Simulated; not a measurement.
C2HBF, SMILES `C#C[B-]F` (charge -1, multiplicity 1).

Z-matrix (Å, degrees):
```
C
C 1 1.2231
H 2 1.0636 1 171.22
B 1 1.5652 2 168.52 3 -0.02
F 4 1.3791 1 111.54 2 -179.90
```
Charge -1, spin multiplicity 1.

Task: Give the natural occupations of the active orbitals, the CASSCF energy and the corrected energy for the program with frozen-core SC-NEVPT2@CASSCF(6e,6o)/aug-cc-pVTZ // B3LYP-D3(BJ)/def2-TZVPD.

Result: 
The natural occupations is 1.98, 1.94, 1.94, 0.06, 0.06, 0.02. The CASSCF energy is -200.5287 Ha and the corrected energy is -201.0763 Ha.
